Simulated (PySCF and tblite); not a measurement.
2-fluorophenol, C6H5FO, numbered as in [OH:1][c:2]1[cH:3][cH:4][cH:5][cH:6][c:7]1[F:8]. Free energies: PBE0-D3(BJ)/def2-TZVP (IEF-PCM, chloroform) on PBE0-D3(BJ)/def2-SVP structures plus GFN2-xTB thermal terms, symmetry and mirror images included. Conformers within 3 kcal/mol (GFN2-xTB free energy) were kept, 8 at most. GIAO shieldings: PBE0/pcSseg-1 (IEF-PCM, chloroform). Couplings: B3LYP/pcSseg-1 with pcJ-1 on H, F (gas phase; spin-dipole term only for pairs with B, N, F, Si or P). Shifts are against TMS (¹H), TMS (¹³C), CFCl3 (¹⁹F) at the same level. Codes: tblite and PySCF.

Torsions listed: H1–O1–C2–C3.

Two conformers hold nearly all the population. I: 0°; δ(F8) = -143.13 ppm. II: 180°; δ(F8) = -156.15 ppm. The average over the ensemble at 298.15 K is -154.19 ppm.

(1) What populations and free-energy difference follow from a two-state model?

Unscaled ¹⁹F shifts at such levels can be off by tens of ppm; differences between conformers or isomers are more reliable.

Answers

(1) p(I) = (-154.19 − (-156.15))/(-143.13 − (-156.15)) = 0.15, so K = p(II)/p(I) = 5.64 and G(II) − G(I) = −RT ln K = -1.03 kcal/mol. The weights computed directly are 15.0 % and 85.0 %.

Cost: the run behind this (13 atoms in its input) took 3.4 min of wall time on one thread of Arm Neoverse V1. The host was shared with other jobs.
